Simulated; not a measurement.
Ti (SMILES [Ti]), triplet. Base run: PBE/6-31G.

The input:
Input:
```yaml
crystal:
  periodic: [false, false, false]
  atoms:
    - {symbol: Ti, position_ang: [0.00000000, 0.00000000, 0.00000000]}
basis:
  gaussian:
    orbitals: 6-31G
hamiltonian:
  xc: pbe
magnetization: {spin_polarized: true, initial_magnetization: 2}
```

Each row names what was changed in the base input (with any setting that the change needs).

| change | ΔE vs base (kcal/mol) | <S^2> |
|---|---|---|
| base | 0.000 | 2.003 |
| charge = 1; multiplicity = 4 | 146.0 | 3.750 |
| charge = 1; multiplicity = 2; reference = restricted open-shell | 178.4 | 0.750 |
| charge = 1; multiplicity = 2 | 161.6 | 1.750 |
| charge = 2; multiplicity = 3 | 469.1 | 2.000 |
| reference = restricted open-shell | 0.240 | 2.000 |
| charge = 0; multiplicity = 1 | 44.18 | 0.000 |
| charge = -1; multiplicity = 2 | 6.76 | 1.766 |
| charge = 0; multiplicity = 7 | 709.0 | 12.000 |
| charge = 0; multiplicity = 5 | 19.25 | 6.000 |

All states are at the same geometry, so the differences are vertical. Another spin state of an ion may lie lower. Anions depend strongly on diffuse functions, and one that lies above the neutral species isn't bound at this level. A row whose <S^2> is well above S(S+1) is a mixture of spin states.
